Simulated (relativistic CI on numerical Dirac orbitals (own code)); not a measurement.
One change at a time: Db³⁺

Base calculation: Dirac-Coulomb-Breit CI, separate exchange-only KLI orbitals for each configuration, model QED, valence Slater integrals scaled by 0.85, P86 correlation energy added to each configuration.

Configurations in the expansion (outside the closed core [Xe] 4f14 5d10 6s2): 5f14.6p6.6d2, 5f14.6p6.6d.7s, 5f14.6p6.7s2, 5f14.6p6.6d.7p, 5f14.6p6.7s.7p, 5f14.6p6.6d.6f, 5f14.6p6.6d.8s, 5f14.6p6.6d.7d, 5f14.6p6.7s.8s, 5f14.6p6.6f2, 5f14.6p6.6d.8p, 5f14.6p6.7p2, 5f14.6p6.6f.7s, 5f14.6p6.6d.9s, 5f14.6p6.6d.8d, 5f14.6p6.6d.7f, 5f14.6p6.6d.9p, 5f14.6p6.5g2, 5f13.6p6.6d3, 5f14.6p6.6d.5g, 5f13.6p6.6d2.7s, 5f14.6p5.6d3, 5f14.6p6.5g.7s, 5f14.6p6.7p.8s, 5f14.6p6.6f.7p, 5f13.6p6.6d2.5g, 5f13.6p6.6d2.7p, 5f14.6p5.6d2.6f, 5f14.6p6.5g.6f. Double excitations out of closed p, d and f shells are left out; levels of such configurations are missing from the list, as are those of other unlisted configurations, and high levels can miss mixing partners. These lack a partner that the ground configuration has and come out too high: 5f13.6p6.6d2.7s, 5f13.6p6.6d2.5g, 5f13.6p6.6d2.7p, 5f14.6p5.6d2.6f.

Variants: (1) self-excluded LDA correlation estimate; (2) no correlation estimate; (3) Breit term removed; (4) only the first 3 configurations. Shifts of the energy above 5f14.6p6.6d2 3F_2, in cm⁻¹, for the lowest level and the first level of each name with at least 55 % of one term (blank where a level changes its place among those of its configuration and J or its character, or is not in the variant):

```tsv
Level	Base	Δ(1)	Δ(2)	Δ(3)	Δ(4)
5f14.6p6.6d2 3F_2	0.0	0.0	0.0	0.0	0.0
5f14.6p6.6d.7s 3D_1	6192.8	+36.8	-2226.1	-74.3	-420.3
5f14.6p6.6d.7s 3D_2	6954.7	+29.8	-1782.9	+8.1	-199.4
5f14.6p6.6d2 3F_3	8499.1	-2.8	+171.6	+251.0	-121.1
5f14.6p6.6d2 3P_0	10536.2	+34.8	-839.3	+23.5	+87.5
5f14.6p6.6d2 3F_4	14127.3	-1.6	+169.9	+349.6	-50.1
5f14.6p6.6d.7s 3D_3	15871.4	+36.9	-2226.4	+199.4	-361.3
5f14.6p6.6d2 3P_1	16875.1	-1.0	+165.8	+268.3	-55.6
5f14.6p6.7s2 1S_0	17480.4	+159.9	-2547.1	+8.5	+209.7
5f14.6p6.6d2 3P_2	21174.2	+11.0		+349.4	-57.2
5f14.6p6.6d2 1G_4	23333.1	-0.5	+165.6	+452.8	+81.3
5f14.6p6.6d2 1S_0	44258.3	+68.3	-466.7	+430.2	+2632.8
5f14.6p6.6d.7p 3F°_2	57555.4	+822.7	-3676.5	-291.0	
5f14.6p6.7s.7p 3P°_0	62693.6	+725.4	-5276.9	-345.1
```

Correlation outside the listed configurations is missing or only estimated: errors of thousands of cm⁻¹ between configurations and terms are usual at this charge. Rates and lifetimes follow the computed energies and can be off by large factors. The fine structure of a lone outer electron comes out too small, for d and f at times inverted, and misplaced configurations move strength between like terms.

Ionisation energy from the two ground configurations alone: base 33.58 eV; self-excluded LDA correlation estimate 33.87 eV; no correlation estimate 32.48 eV; Breit term removed 33.6 eV. The NIST ASD value (theoretical) is 33 eV.

LS names give the leading component of a level, which can be under half, so a name can repeat, a term be missing and a line seem to break the LS rules.

Run times: 5 timed runs behind this took 0.53 to 11 s of wall time each (median 10 s), on one thread of Intel Xeon Platinum 8375C (Ice Lake). The hosts were shared with other jobs.
